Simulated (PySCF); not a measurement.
Choosing a molecule for a target property.

Species are written as SMILES; each is one conformer at its optimised geometry, gas phase, non-relativistic unless stated; the electronic structure was computed with PySCF and density fitting.

Dipoles, sizes and rotational constants follow the conformer. The torsions of the flexible species, by atom-mapped SMILES:
- `[CH2:1]=[C:2]([CH3:3])[CH2:4][N:5]([CH3:6])[SiH2:7][SH:8]`: C1–C2–C4–N5 117°, C2–C4–N5–C6 -66°, C4–N5–Si7–S8 28°, H–S8–Si7–N5 64°
- `[F:1][C:2]([F:3])([Cl:4])[C:5]([Cl:6])([Cl:7])[Cl:8]`: F1–C2–C5–Cl6 -59°
- `[CH2:1]=[C:2]([CH2:3][O:4][CH3:5])[C:6]1=[CH:7][C:8](=[O:9])[O:10][C:11]1=[O:12]`: C1–C2–C3–O4 -120°, C2–C3–O4–C5 179°, C1–C2–C6–C7 174°
- `[F:1][C:2]([F:3])([F:4])[c:5]1[cH:6][o:7][c:8]([SiH3:9])[cH:10]1`: F1–C2–C5–C6 -50°
- `[CH3:1][c:2]1[cH:3][n:4][n:5]([CH2:6][C:7]([F:8])([F:9])[F:10])[c:11]1[CH3:12]`: N4–N5–C6–C7 90°, N5–C6–C7–F8 60°
- `[O:1]=[CH:2][SiH2:3][C:4]([SiH3:5])([SiH3:6])[CH:7]=[O:8]`: O1–C2–Si3–C4 -118°, C2–Si3–C4–Si5 -68°, Si3–C4–C7–O8 120°
- `[CH:1]#[C:2][C+:3]([CH3:4])/[CH:5]=[CH:6]\[CH:7]=[CH2:8]`: C2–C3–C5–C6 1°, C5–C6–C7–C8 180°
- `[O:1]=[C:2]([Cl:3])[c:4]1[cH:5][c:6]([C:7]([F:8])([F:9])[F:10])[cH:11][o:12]1`: O1–C2–C4–C5 0°, C5–C6–C7–F8 -79°
- `[F:1][C:2]([F:3])([F:4])[c:5]1[cH:6][c:7]([Cl:8])[p:9][cH:10][n:11]1`: F1–C2–C5–C6 180°

Question: Wanted: HOMO energy below -7.3 eV (PBE0/pcSseg-1) and dipole moment above 2.8 D (PBE0/pcSseg-1), at GFN2-xTB geometries. Which candidate meets both?
A. `FC(F)(Cl)C(Cl)(Cl)Cl`
B. `C=C(C)CN(C)[SiH2]S`
C. `FC(F)(F)c1coc([SiH3])c1`
D. `O=C[SiH2]C([SiH3])([SiH3])C=O`
E. `n1(CC(F)(F)F)c(c(cn1)C)C`
F. `C=C(COC)C1=CC(=O)OC1=O`

Answer: F. Computed values:
```
                      species  HOMO energy  dipole moment
         FC(F)(Cl)C(Cl)(Cl)Cl     -9.28 eV         0.61 D
       C=C(COC)C1=CC(=O)OC1=O     -7.98 eV         6.18 D
      FC(F)(F)c1coc([SiH3])c1     -7.34 eV         2.35 D
O=C[SiH2]C([SiH3])([SiH3])C=O     -7.22 eV         0.44 D
     n1(CC(F)(F)F)c(c(cn1)C)C     -6.75 eV         3.16 D
           C=C(C)CN(C)[SiH2]S     -6.63 eV         1.94 D
```

Question: Wanted: HOMO–LUMO gap above 7.5 eV (PBE0/pcSseg-1) and smallest rotational constant above 0.6 GHz (GFN2-xTB), at GFN2-xTB geometries. Which candidate meets both?
A. `O=C(Cl)c1cc(C(F)(F)F)co1`
B. `FC(F)(Cl)C(Cl)(Cl)Cl`
C. `C=C(COC)C1=CC(=O)OC1=O`
D. `C(F)(F)(F)c1ncpc(c1)Cl`
E. `C=C(C)CN(C)[SiH2]S`
F. `C=C/C=C\[C+](C#C)C`

Answer: B. Computed values:
| species | HOMO–LUMO gap | smallest rotational constant |
| --- | --- | --- |
| C=C/C=C\[C+](C#C)C | 3.75 eV | 0.975 GHz |
| C=C(COC)C1=CC(=O)OC1=O | 4.82 eV | 0.469 GHz |
| C(F)(F)(F)c1ncpc(c1)Cl | 5.19 eV | 0.412 GHz |
| O=C(Cl)c1cc(C(F)(F)F)co1 | 5.66 eV | 0.336 GHz |
| C=C(C)CN(C)[SiH2]S | 7.03 eV | 0.740 GHz |
| FC(F)(Cl)C(Cl)(Cl)Cl | 8.06 eV | 0.881 GHz |

Time and hardware: 9 timed runs behind this (PBE0/pcSseg-1 NMR shielding; inputs of 8 to 21 atoms) took 28 s to 1.8 min of wall time each (median 60 s), on one thread of various Arm Neoverse and Intel Xeon processors (where recorded). Some hosts were shared with other jobs.
